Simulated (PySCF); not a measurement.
Computed spectra and the visible range. Vertical TDDFT excitations of isolated species (PySCF; the level stands beside each; core orbitals frozen in the response), one conformer each, no solvent.

1. `CC1=CC(F)=CC[C@@H]1F`
2. `C#C[C@@]1(F)CC[C@H]1CF`
3. `C=CCC=C(C)C`
4. `C=CC(=C)C(C)C`
5. `CC#[N]->[Cu][S]C`
6. `[SiH3]N[SiH]1OCCO1`

Problem. For which of them does the calculation put a singlet between 380 and 750 nm?

Solution. 5.

1. (B3LYP/def2-SVPD on a GFN2-xTB geometry) 267 nm (f 0.166); 211 nm (f 0.003); 193 nm (f 0.051); 192 nm (f 0.008); 192 nm (f 0.002).
2. (CAM-B3LYP/def2-SVPD on a GFN2-xTB geometry) 200 nm (f 0.000); 183 nm (f 0.002); 176 nm (f 0.001); 156 nm (f 0.070); 150 nm (f 0.001).
3. (PBE0/def2-SVPD on a GFN2-xTB geometry) 205 nm (f 0.228); 193 nm (f 0.014); 182 nm (f 0.232); 175 nm (f 0.023); 173 nm (f 0.005).
4. (wB97X-D/def2-SVPD on a GFN2-xTB geometry) 212 nm (f 0.535); 179 nm (f 0.001); 177 nm (f 0.003); 168 nm (f 0.003); 165 nm (f 0.043).
5. (B3LYP/def2-SVPD on a PBE0-D3(BJ)/def2-SVP geometry) 435 nm (f 0.000); 391 nm (f 0.093); 352 nm (f 0.004); 331 nm (f 0.013); 326 nm (f 0.006). 2 computed singlets (S1 to S2) lie in the visible range (380 to 750 nm), the largest f among them at 391 nm, f = 0.093; light of that wavelength is violet, and its complementary colour is yellow-green; a Tamm–Dancoff triplet lies at 441 nm, without intensity as long as spin–orbit coupling is left out.
6. (CAM-B3LYP/def2-SVPD on a PBE0-D3(BJ)/def2-SVP geometry) 182 nm (f 0.010); 165 nm (f 0.016); 161 nm (f 0.033); 157 nm (f 0.014); 156 nm (f 0.018).

Without π bonds the low states are Rydberg-like; a valence basis with one diffuse set may place them up to an eV too high.

Wall times: TDDFT PBE0/def2-SVPD (19 atoms), 44 s; TDDFT wB97X-D/def2-SVPD (19 atoms), 45 s; TDDFT B3LYP/def2-SVPD (2 runs, 12 to 17 atoms), 54 s to 2.8 min each; TDDFT CAM-B3LYP/def2-SVPD (2 runs, 16 to 17 atoms), 1.9 to 4.9 min each. They ran on one thread of various Arm Neoverse and Intel Xeon processors (where recorded). The times give a sense of scale, and aren't a controlled comparison. Some hosts were shared, so the times are rough.
